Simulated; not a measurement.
Values are calculated unless marked as measured or tabulated.
Ionisation ladder of plutonium, from Pu88+ to Pu93+. Each ion is in the ground configuration listed by NIST, and IE = E(next ion) - E(this ion), with E = 0 for the bare nucleus. Level of theory: scalar-relativistic Kohn-Sham, PBEsol, spin-polarised, spherical densities, finite nucleus; open shells are filled with parallel spins first (spin-orbit coupling, left out, can overturn this in heavy ions); Fermi nuclear charge, rms radius 5.8948 fm (a radial shooting solver on a logarithmic mesh with Libxc functionals).

Pu88+: configuration [He] 2s2 2p2; E (hartree) -14855.4588; IE, Delta-SCF (eV) 29526; IE, NIST (eV) 32800; kind theory; error (eV) -3274.2
Pu89+: configuration [He] 2s2 2p1; E (hartree) -13770.4040; IE, Delta-SCF (eV) 29969; IE, NIST (eV) 33400; kind theory; error (eV) -3431.0
Pu90+: configuration [He] 2s2; E (hartree) -12669.0650; IE, Delta-SCF (eV) 34248; IE, NIST (eV) 34100; kind theory; error (eV) +148.4
Pu91+: configuration [He] 2s1; E (hartree) -11410.4591; IE, Delta-SCF (eV) 34717; IE, NIST (eV) 34626; kind theory; error (eV) +91.1
Pu92+: configuration [He]; E (hartree) -10134.6349; IE, Delta-SCF (eV) 136893; IE, NIST (eV) 136305; kind theory; error (eV) +587.5
Pu93+: configuration 1s1; E (hartree) -5103.9240; IE, Delta-SCF (eV) 138885; IE, NIST (eV) 138640; kind theory; error (eV) +244.6

Reference values: NIST Atomic Spectra Database (exp. = measured, semi-emp. = semi-empirical, theory = theoretical value adopted there). Errors are taken from the NIST values before rounding. The ionisation energy per charge of the ion left behind rises most, in proportion, at Pu92+ ([He]), from 377.36 to 1472.0 eV. Open shells are spherical and high-spin; term and fine-structure splittings are not resolved. Spin-orbit splitting is averaged out at the scalar-relativistic level.

Run times: 6 timed runs behind this took 0.03 to 0.06 s of wall time each (median 0.05 s), on one thread (processor not recorded).
